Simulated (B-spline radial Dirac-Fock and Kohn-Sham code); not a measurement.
## Pu⁵²⁺: scattering cross sections and density moments

System: Pu⁵²⁺, configuration [Kr] 4d6.

The run's input, task.json:

```json
{"items": [{
  "Z": 94,
  "q": 52,
  "cfg": [[1, 0, 2], [2, 0, 2], [2, 1, 6], [3, 0, 2], [3, 1, 6], [3, 2, 10], [4, 0, 2], [4, 1, 6], [4, 2, 6]],
  "A": 244,
  "rrms": 5.8948,
  "do": ["scatter"],
  "s": [0.0, 0.05, 0.1, 0.15, 0.2, 0.25, 0.3, 0.35, 0.4, 0.45, 0.5, 0.6, 0.7, 0.8, 0.9, 1.0, 1.1, 1.2, 1.4, 1.6, 1.8, 2.0, 2.5, 3.0, 3.5, 4.0, 5.0, 6.0],
  "pz": [0, 0.1, 0.2, 0.3, 0.4, 0.5, 0.6, 0.8, 1.0, 1.2, 1.4, 1.6, 1.8, 2.0, 2.5, 3.0, 4.0, 5.0, 7.0, 10.0, 15.0, 20.0, 30.0, 40.0, 60.0, 100.0],
  "hv_scatter": [1000, 5000, 8047.8, 10000, 20000, 100000, 500000, 1000000]
}]}
```

Command: `python xray_run.py task.json out`

Model: relativistic Hartree-Fock (Dirac-Fock) wave functions, averaged over the configuration. Program: a radial atomic solver.

| Quantity | Value |
| --- | --- |
| Sum of ⟨r⟩ | 7.108 bohr |
| Sum of ⟨r²⟩ | 1.854 bohr² |
| Sum of ⟨1/r⟩ | 719.36 per bohr |
| Langevin diamagnetic susceptibility | -1.47 × 10⁻⁶ cm³/mol |
| Lamb shielding (α²/3)Σ⟨1/r⟩ | 12770 ppm |

Coherent scattering is the Thomson cross section weighted by f₀², without anomalous dispersion; incoherent scattering is Klein-Nishina weighted by S. The Lamb formula is the non-relativistic shielding expression. Electron correlation is left out. A dash stands where the photon energy is too low for the approximation behind that column; near and below the binding energies the other columns are rough too.

```
hν (keV)  coherent (b)  incoherent (b)  incoherent per electron (b)
       1          1171               –                            –
       5          1114               –                            –
  8.0478          1031               –                            –
      10         966.8               –                            –
      20         637.4           5.335                        0.127
     100         82.28           14.14                        0.337
     500         4.982           11.42                        0.272
    1000         1.335           8.644                        0.206
```

Incoherent scattering overtakes coherent scattering between 100 and 500 keV.

Values without a named source are computed, but for edge energies of neutral atoms, which are taken from tables.
